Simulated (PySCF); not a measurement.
Isomers of C8H11O2P.

All values: PBE0/pcSseg-1 (PySCF) at GFN2-xTB geometries, gas phase, one conformer each.

Task: Rank by the lowest Hirshfeld charge on any atom, lowest value first.
A. `[CH3:1][O:2][c:3]1[cH:4][c:5]([CH3:6])[cH:7][c:8]([O:9][CH3:10])[p:11]1` with C1–O2–C3–C4 180°, C7–C8–O9–C10 180°
B. `[CH3:1][O:2][CH:3]1[CH:4]=[CH:5][P:6]([C:7]([CH3:8])=[O:9])[CH:10]=[CH:11]1` with C1–O2–C3–C4 178°, C5–P6–C7–C8 68°, O2–C3–C4–C5 57°, C4–C5–P6–C7 142°, C5–P6–C10–C11 -44°, O2–C3–C11–C10 -54°
C. `[CH3:1][C:2](=[O:3])[CH2:4][P:5]([CH3:6])[c:7]1[cH:8][cH:9][o:10][cH:11]1` with C1–C2–C4–P5 -76°, C2–C4–P5–C6 -70°, C4–P5–C7–C8 135°
D. `[CH3:1][c:2]1[cH:3][cH:4][cH:5][cH:6][c:7]1[P@@:8]([CH3:9])(=[O:10])[OH:11]` with C6–C7–P8–C9 -121°, C7–P8–O11–H -116°

Result: D (-0.401 e), C (-0.237 e), B (-0.227 e), A (-0.112 e).

Task: Rank by the lowest IAO charge on any atom, lowest value first.
A. `[CH3:1][O:2][CH:3]1[CH:4]=[CH:5][P:6]([C:7]([CH3:8])=[O:9])[CH:10]=[CH:11]1` with C1–O2–C3–C4 178°, C5–P6–C7–C8 68°, O2–C3–C4–C5 57°, C4–C5–P6–C7 142°, C5–P6–C10–C11 -44°, O2–C3–C11–C10 -54°
B. `[CH3:1][C:2]([CH3:3])([CH3:4])[c:5]1[o:6][cH:7][c:8]([CH:9]=[O:10])[p:11]1` with C7–C8–C9–O10 0°
C. `[CH3:1][O:2][c:3]1[cH:4][cH:5][c:6]([P@H:7]([CH3:8])=[O:9])[cH:10][cH:11]1` with C1–O2–C3–C4 -1°, C5–C6–P7–C8 117°
D. `[CH3:1][C:2](=[O:3])[CH2:4][P:5]([CH3:6])[c:7]1[cH:8][cH:9][o:10][cH:11]1` with C1–C2–C4–P5 -76°, C2–C4–P5–C6 -70°, C4–P5–C7–C8 135°
E. `[CH3:1][C:2]#[C:3][P@:4](=[O:5])([OH:6])[C:7]1=[CH:8][CH2:9][CH2:10][CH2:11]1` with C3–P4–O6–H 119°, C3–P4–C7–C8 -120°, C7–C8–C9–C10 10°, C8–C9–C10–C11 -16°, C9–C10–C11–C7 16°, P4–C7–C11–C10 172°

Result: C (-0.929 e), E (-0.905 e), D (-0.611 e), A (-0.476 e), B (-0.419 e).

Task: Rank by the highest IAO charge on any atom, lowest value first.
A. `[CH3:1][P@:2](=[O:3])([OH:4])[CH2:5][c:6]1[cH:7][cH:8][cH:9][cH:10][cH:11]1` with C1–P2–O4–H 138°, C1–P2–C5–C6 172°, P2–C5–C6–C7 -93°
B. `[CH3:1][O:2][CH:3]1[CH:4]=[CH:5][P:6]([C:7]([CH3:8])=[O:9])[CH:10]=[CH:11]1` with C1–O2–C3–C4 178°, C5–P6–C7–C8 68°, O2–C3–C4–C5 57°, C4–C5–P6–C7 142°, C5–P6–C10–C11 -44°, O2–C3–C11–C10 -54°
C. `[CH3:1][C:2]#[C:3][P:4]1(=[O:5])[CH2:6][CH2:7][C:8](=[O:9])[CH2:10][CH2:11]1` with C3–P4–C6–C7 168°, P4–C6–C7–C8 -63°, C6–C7–C8–O9 -113°, C7–C8–C10–C11 -66°
D. `[CH3:1][C:2]([CH3:3])([CH3:4])[c:5]1[o:6][c:7]([CH:8]=[O:9])[cH:10][p:11]1` with O6–C7–C8–O9 180°
E. `[CH3:1][O:2][c:3]1[cH:4][c:5]([CH3:6])[cH:7][c:8]([O:9][CH3:10])[p:11]1` with C1–O2–C3–C4 180°, C7–C8–O9–C10 180°
F. `[CH3:1][C:2]#[C:3][P@:4](=[O:5])([OH:6])[C:7]1=[CH:8][CH2:9][CH2:10][CH2:11]1` with C3–P4–O6–H 119°, C3–P4–C7–C8 -120°, C7–C8–C9–C10 10°, C8–C9–C10–C11 -16°, C9–C10–C11–C7 16°, P4–C7–C11–C10 172°

Result: E (+0.164 e), D (+0.267 e), B (+0.514 e), C (+1.545 e), A (+1.703 e), F (+1.734 e).

All values together:

| SMILES | μ (D) | HOMO (eV) | LUMO (eV) | lowest IAO charge (e) | highest IAO charge (e) | lowest Hirshfeld charge (e) | highest Hirshfeld charge (e) |
| --- | --- | --- | --- | --- | --- | --- | --- |
| Cc1ccccc1[P@@](C)(=O)O | 2.99 | -7.34 | -0.82 | -0.926 (O) | +1.695 (P) | -0.401 (O) | +0.480 (P) |
| CC(C)(C)c1occ(C=O)p1 | 3.77 | -7.04 | -1.67 | -0.419 (C) | +0.265 (P) | -0.237 (O) | +0.107 (C) |
| COc1cc(C)cc(OC)p1 | 0.64 | -6.35 | -0.91 | -0.423 (C) | +0.164 (H) | -0.112 (C) | +0.056 (H) |
| Cc1cccc([P@@](C)(=O)O)c1 | 3.39 | -7.36 | -0.86 | -0.921 (O) | +1.705 (P) | -0.405 (O) | +0.477 (P) |
| COC1C=CP(C(C)=O)C=C1 | 2.18 | -6.28 | -0.77 | -0.476 (C) | +0.514 (P) | -0.227 (O) | +0.155 (P) |
| CC#C[P@](=O)(O)C1=CCCC1 | 3.64 | -7.36 | -0.62 | -0.905 (O) | +1.734 (P) | -0.399 (O) | +0.469 (P) |
| COc1ccc([P@H](C)=O)cc1 | 4.01 | -6.86 | -0.59 | -0.929 (O) | +1.434 (P) | -0.405 (O) | +0.409 (P) |
| C#CC[P@@](=O)(O)C1=CCCC1 | 2.94 | -7.37 | -0.36 | -0.911 (O) | +1.709 (P) | -0.401 (O) | +0.476 (P) |
| C[P@](=O)(O)Cc1ccccc1 | 2.36 | -7.05 | -0.30 | -0.918 (O) | +1.703 (P) | -0.405 (O) | +0.481 (P) |
| CC#CP1(=O)CCC(=O)CC1 | 4.25 | -7.29 | -0.67 | -0.914 (O) | +1.545 (P) | -0.394 (O) | +0.435 (P) |
| CC(C)(C)c1oc(C=O)cp1 | 3.95 | -6.96 | -1.96 | -0.417 (C) | +0.267 (P) | -0.232 (O) | +0.102 (C) |
| CC(=O)CP(C)c1ccoc1 | 1.97 | -6.47 | -0.67 | -0.611 (C) | +0.525 (P) | -0.237 (O) | +0.171 (P) |

Conformers: `[CH3:1][c:2]1[cH:3][cH:4][cH:5][cH:6][c:7]1[P@@:8]([CH3:9])(=[O:10])[OH:11]` with C6–C7–P8–C9 -121°, C7–P8–O11–H -116°; `[CH3:1][C:2]([CH3:3])([CH3:4])[c:5]1[o:6][cH:7][c:8]([CH:9]=[O:10])[p:11]1` with C7–C8–C9–O10 0°; `[CH3:1][O:2][c:3]1[cH:4][c:5]([CH3:6])[cH:7][c:8]([O:9][CH3:10])[p:11]1` with C1–O2–C3–C4 180°, C7–C8–O9–C10 180°; `[CH3:1][c:2]1[cH:3][cH:4][cH:5][c:6]([P@@:7]([CH3:8])(=[O:9])[OH:10])[cH:11]1` with C5–C6–P7–C8 -114°, C6–P7–O10–H -111°; `[CH3:1][O:2][CH:3]1[CH:4]=[CH:5][P:6]([C:7]([CH3:8])=[O:9])[CH:10]=[CH:11]1` with C1–O2–C3–C4 178°, C5–P6–C7–C8 68°, O2–C3–C4–C5 57°, C4–C5–P6–C7 142°, C5–P6–C10–C11 -44°, O2–C3–C11–C10 -54°; `[CH3:1][C:2]#[C:3][P@:4](=[O:5])([OH:6])[C:7]1=[CH:8][CH2:9][CH2:10][CH2:11]1` with C3–P4–O6–H 119°, C3–P4–C7–C8 -120°, C7–C8–C9–C10 10°, C8–C9–C10–C11 -16°, C9–C10–C11–C7 16°, P4–C7–C11–C10 172°; `[CH3:1][O:2][c:3]1[cH:4][cH:5][c:6]([P@H:7]([CH3:8])=[O:9])[cH:10][cH:11]1` with C1–O2–C3–C4 -1°, C5–C6–P7–C8 117°; `[CH:1]#[C:2][CH2:3][P@@:4](=[O:5])([OH:6])[C:7]1=[CH:8][CH2:9][CH2:10][CH2:11]1` with C2–C3–P4–O5 81°, C3–P4–O6–H -138°, C3–P4–C7–C8 130°, C7–C8–C9–C10 9°, C8–C9–C10–C11 -13°, C9–C10–C11–C7 13°, P4–C7–C11–C10 174°; `[CH3:1][P@:2](=[O:3])([OH:4])[CH2:5][c:6]1[cH:7][cH:8][cH:9][cH:10][cH:11]1` with C1–P2–O4–H 138°, C1–P2–C5–C6 172°, P2–C5–C6–C7 -93°; `[CH3:1][C:2]#[C:3][P:4]1(=[O:5])[CH2:6][CH2:7][C:8](=[O:9])[CH2:10][CH2:11]1` with C3–P4–C6–C7 168°, P4–C6–C7–C8 -63°, C6–C7–C8–O9 -113°, C7–C8–C10–C11 -66°; `[CH3:1][C:2]([CH3:3])([CH3:4])[c:5]1[o:6][c:7]([CH:8]=[O:9])[cH:10][p:11]1` with O6–C7–C8–O9 180°; `[CH3:1][C:2](=[O:3])[CH2:4][P:5]([CH3:6])[c:7]1[cH:8][cH:9][o:10][cH:11]1` with C1–C2–C4–P5 -76°, C2–C4–P5–C6 -70°, C4–P5–C7–C8 135°.

Timing: 12 timed runs behind this (PBE0/pcSseg-1 NMR shielding; inputs of 22 atoms) needed 42 s to 3 min of wall time each (median 93 s), on one thread of various AMD EPYC, Arm Neoverse and Intel Xeon processors (where recorded). Some hosts were shared with other jobs, which can slow a run.
